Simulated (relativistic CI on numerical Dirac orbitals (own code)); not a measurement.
Ts81+: sensitivity of the levels to the model

Base calculation: Dirac-Coulomb-Breit CI, KLI orbitals optimised for each configuration, model QED, unscaled Slater integrals.

Configurations in the expansion (outside the closed core [Ar] 3d10): 4s2 4p6, 4s2 4p5 4d, 4s2 4p5 4f, 4s 4p6 4d, 4s 4p6 4f, 4s2 4p5 5s, 4p6 4d2, 4p5 4d3, 4p5 4d2 4f, 4p5 4d2 5s, 4p6 4f2, 4p5 4d 4f2, 4p5 4f3, 4p5 4f2 5s. Double excitations out of closed p, d and f shells are left out; levels of such configurations are missing from the list, as are those of other unlisted configurations, and high levels can miss mixing partners.

Variants: (1) QED terms removed; (2) Breit term removed. Shifts of the energy above 4s2 4p6 1S_0, in eV, for the lowest level and the first level of each name with at least 55 % of one term (blank where a level changes its place among those of its configuration and J or its character, or is not in the variant):

```
           Level     Base   Δ(1)    Δ(2)
    4s2 4p6 1S_0     0.00   0.00    0.00
4s2 4p5 4d 3P°_0   312.04  +2.47   +1.17
4s2 4p5 4d 3P°_1   324.36  +2.47   +1.52
4s2 4p5 4d 3F°_4   524.08  +2.15   +4.93
4s2 4p5 4d 3D°_3   538.91  +2.15   +4.55
4s2 4p5 4d 1P°_1   572.77  +2.15   +4.48
 4s2 4p5 4f 3D_1   894.05  +2.73   +5.88
 4s2 4p5 4f 3G_5   965.65  +2.52   +8.58
 4s2 4p5 4f 3F_4   978.73  +2.52   +8.19
 4s2 4p5 4f 1D_2   978.97  +2.52   +7.91
4s2 4p5 4d 3F°_2  1540.26  +2.88  +13.92
  4s 4p6 4d 3D_1  1796.22  +9.47   +5.86
  4s 4p6 4d 3D_2  1803.70  +9.47   +6.18
  4s 4p6 4d 3D_3  1999.07  +9.08   +9.25
```

At this charge energies of transitions that change n are usually good to better than 1 %, and those within a shell (Δn = 0) to a few per cent.

Ionisation energy from the two ground configurations alone: base 7095.02 eV; QED terms removed 7097.23 eV; Breit term removed 7104.91 eV.

LS names give the leading component of a level, which can be under half, so a name can repeat, a term be missing and a line seem to break the LS rules.

Run times: 3 timed runs behind this took 1.4 to 2.3 s of wall time each, on one thread of Arm Neoverse N1. The hosts were shared, so the times are rough.
